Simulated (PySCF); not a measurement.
A series of related molecules.

All values: PBE0/pcSseg-1 (PySCF) at GFN2-xTB geometries, gas phase, one conformer each.

Task: Rank by the lowest Hirshfeld charge on any atom, lowest value first.
A. `O=C(C#CCN([SiH3])[SiH3])[SiH2]O`
B. `O=C(O)C#CC[SiH2]N([SiH3])[SiH3]`
C. `O=C(O)/C=C/CN([SiH3])[SiH3]`
D. `O=C(O)C#CCN[SiH3]`

Result: B (-0.347 e), A (-0.310 e), C (-0.278 e), D (-0.265 e).

Task: Rank by the highest Hirshfeld charge on any atom, highest value first.
A. `O=C(O)C#CCN([SiH3])[SiH3]`
B. `C[SiH2]N([SiH3])CC#CC(=O)O`
C. `O=C(C#CCN([SiH3])[SiH3])[SiH2]O`
D. `O=C(O)C#C[SiH2]CN([SiH3])[SiH3]`

Result: C (+0.398 e), B (+0.373 e), D (+0.363 e), A (+0.349 e).

Task: Rank by the lowest IAO charge on any atom, lowest value first.
A. `CN([SiH3])CC#CC(=O)O`
B. `O=C(O)C#CCN[SiH3]`
C. `OC(C#C[SiH2]N([SiH3])[SiH3])=O`
D. `C(CN([SiH3])[SiH3])#CC([SiH2]O)=O`
E. `O=C(O)C#C[SiH2]CN([SiH3])[SiH3]`

Result: C (-1.028 e), D (-0.797 e), E (-0.768 e), B (-0.673 e), A (-0.499 e).

All values together:

```csv
SMILES,change,formula,μ (D),HOMO (eV),LUMO (eV),lowest IAO charge (e),highest IAO charge (e),lowest Hirshfeld charge (e),highest Hirshfeld charge (e)
O=C(O)C#CCN([SiH3])[SiH3],parent,C4H9NO2Si2,1.84,-7.41,-1.35,-0.760 (N),+0.738 (Si),-0.263 (O),+0.349 (Si)
CN([SiH3])CC#CC(=O)O,Si replaced by C,C5H9NO2Si,2.26,-6.89,-1.19,-0.499 (N),+0.742 (Si),-0.264 (O),+0.345 (Si)
O=C(O)C#CCCN([SiH3])[SiH3],CH2 inserted into a C-N bond,C5H11NO2Si2,2.37,-7.21,-1.18,-0.769 (N),+0.730 (Si),-0.265 (O),+0.348 (Si)
O=C(C#CCN([SiH3])[SiH3])[SiH2]O,SiH2 inserted into a C-O bond,C4H11NO2Si3,3.30,-7.30,-2.18,-0.797 (O),+0.990 (Si),-0.310 (O),+0.398 (Si)
O=CC#CCN([SiH3])[SiH3],terminal O group replaced by H,C4H9NOSi2,3.49,-7.52,-1.89,-0.765 (N),+0.738 (Si),-0.258 (N),+0.348 (Si)
C[SiH2]N([SiH3])CC#CC(=O)O,H on Si replaced by CH3,C5H11NO2Si2,1.31,-7.21,-1.31,-0.762 (N),+0.880 (Si),-0.260 (O),+0.373 (Si)
O=C(O)C#CC[SiH2]N([SiH3])[SiH3],SiH2 inserted into a C-N bond,C4H11NO2Si3,3.06,-7.72,-1.15,-1.035 (N),+0.912 (Si),-0.347 (N),+0.383 (Si)
O=C(O)C#C[SiH2]N([SiH3])[SiH3],C replaced by Si,C3H9NO2Si3,1.73,-7.82,-1.88,-1.028 (N),+0.903 (Si),-0.342 (N),+0.395 (Si)
O=C(O)/C=C/CN([SiH3])[SiH3],H2 added to a C-C multiple bond,C4H11NO2Si2,1.55,-7.23,-1.46,-0.765 (N),+0.734 (Si),-0.278 (O),+0.349 (Si)
O=C(O)C#C[SiH2]CN([SiH3])[SiH3],SiH2 inserted into a C-C bond,C4H11NO2Si3,1.78,-6.88,-1.71,-0.768 (N),+0.760 (Si),-0.260 (O/N),+0.363 (Si)
O=C(O)C#CCN([SiH3])C[SiH3],CH2 inserted into a N-Si bond,C5H11NO2Si2,1.41,-6.74,-1.26,-0.498 (N),+0.743 (Si),-0.266 (O),+0.346 (Si)
O=C(O)C#CCN[SiH3],terminal Si group replaced by H,C4H7NO2Si,2.11,-7.22,-1.21,-0.673 (N),+0.753 (Si),-0.265 (O),+0.352 (Si)
```

Conformers: `[O:1]=[C:2]([OH:3])[C:4]#[C:5][CH2:6][N:7]([SiH3:8])[SiH3:9]` with O1–C2–O3–H 0°, C5–C6–N7–Si8 81°; `[CH3:1][N:2]([SiH3:3])[CH2:4][C:5]#[C:6][C:7](=[O:8])[OH:9]` with C1–N2–C4–C5 -69°, C6–C7–O9–H 180°; `[O:1]=[C:2]([OH:3])[C:4]#[C:5][CH2:6][CH2:7][N:8]([SiH3:9])[SiH3:10]` with O1–C2–O3–H 0°, C5–C6–C7–N8 180°, C6–C7–N8–Si9 82°; `[O:1]=[C:2]([C:3]#[C:4][CH2:5][N:6]([SiH3:7])[SiH3:8])[SiH2:9][OH:10]` with C4–C5–N6–Si7 81°, O1–C2–Si9–O10 0°, C2–Si9–O10–H 0°; `[O:1]=[CH:2][C:3]#[C:4][CH2:5][N:6]([SiH3:7])[SiH3:8]` with C4–C5–N6–Si7 -81°; `[CH3:1][SiH2:2][N:3]([SiH3:4])[CH2:5][C:6]#[C:7][C:8](=[O:9])[OH:10]` with C1–Si2–N3–Si4 69°, Si2–N3–C5–C6 74°, C7–C8–O10–H 180°; `[O:1]=[C:2]([OH:3])[C:4]#[C:5][CH2:6][SiH2:7][N:8]([SiH3:9])[SiH3:10]` with O1–C2–O3–H 0°, C5–C6–Si7–N8 180°, C6–Si7–N8–Si9 -24°; `[O:1]=[C:2]([OH:3])[C:4]#[C:5][SiH2:6][N:7]([SiH3:8])[SiH3:9]` with O1–C2–O3–H 0°, C5–Si6–N7–Si8 -45°; `[O:1]=[C:2]([OH:3])/[CH:4]=[CH:5]/[CH2:6][N:7]([SiH3:8])[SiH3:9]` with O1–C2–O3–H 0°, O1–C2–C4–C5 -2°, C4–C5–C6–N7 -123°, C5–C6–N7–Si8 -87°; `[O:1]=[C:2]([OH:3])[C:4]#[C:5][SiH2:6][CH2:7][N:8]([SiH3:9])[SiH3:10]` with O1–C2–O3–H 0°, C5–Si6–C7–N8 -174°, Si6–C7–N8–Si9 -83°; `[O:1]=[C:2]([OH:3])[C:4]#[C:5][CH2:6][N:7]([SiH3:8])[CH2:9][SiH3:10]` with O1–C2–O3–H 0°, C5–C6–N7–Si8 -89°, C6–N7–C9–Si10 63°; `[O:1]=[C:2]([OH:3])[C:4]#[C:5][CH2:6][NH:7][SiH3:8]` with O1–C2–O3–H 0°, C5–C6–N7–Si8 -148°.

Task: Give the shifts from the parent, `O=C(O)C#CCN([SiH3])[SiH3]`.

Result: 
```tsv
SMILES	change in μ (D)	change in HOMO (eV)	change in LUMO (eV)
CN([SiH3])CC#CC(=O)O	+0.42	+0.52	+0.16
O=C(O)C#CCCN([SiH3])[SiH3]	+0.53	+0.20	+0.17
O=C(C#CCN([SiH3])[SiH3])[SiH2]O	+1.46	+0.11	-0.83
O=CC#CCN([SiH3])[SiH3]	+1.65	-0.11	-0.54
C[SiH2]N([SiH3])CC#CC(=O)O	-0.53	+0.20	+0.04
O=C(O)C#CC[SiH2]N([SiH3])[SiH3]	+1.22	-0.31	+0.20
O=C(O)C#C[SiH2]N([SiH3])[SiH3]	-0.11	-0.41	-0.53
O=C(O)/C=C/CN([SiH3])[SiH3]	-0.29	+0.18	-0.11
O=C(O)C#C[SiH2]CN([SiH3])[SiH3]	-0.06	+0.53	-0.36
O=C(O)C#CCN([SiH3])C[SiH3]	-0.43	+0.67	+0.09
O=C(O)C#CCN[SiH3]	+0.27	+0.19	+0.14
```

Time and hardware: 12 timed runs behind this (PBE0/pcSseg-1 NMR shielding; inputs of 15 to 21 atoms) took 59 s to 2.2 min of wall time each (median 99 s), on one thread of Arm Neoverse N1. The hosts were shared with other jobs, which can slow a run.
